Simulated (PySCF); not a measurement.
# Finite-field polarisability of V(2+) (vanadium, charge +2)

[Ar] 3d3, high-spin 4F determinant. Computed with PySCF 2.14 in def2-TZVPPD, with the non-relativistic Hamiltonian (point nucleus). Frozen: [Ar]. Energy changes in a uniform field (μhartree):

```csv
axis,F (au),HF,MP2,CCSD,CCSD(T)
x,0.0073,-99.138,-101.763,-103.072,-103.178
x,0.0146,-396.644,-407.154,-412.396,-412.822
y,0.0073,-99.138,-101.763,-103.072,-103.178
y,0.0146,-396.644,-407.154,-412.396,-412.822
z,0.0073,-99.138,-101.763,-103.072,-103.178
z,0.0146,-396.644,-407.154,-412.396,-412.822
```

Derive α along x at CCSD(T) from the two fields.

With ΔE = −αF²/2 − γF⁴/24, α = −(16 ΔE(F) − ΔE(2F))/(6F²) = 3.872 bohr³.

And the mean polarisability at each level?

HF 3.720, MP2 3.819, CCSD 3.868, CCSD(T) 3.872 bohr³.
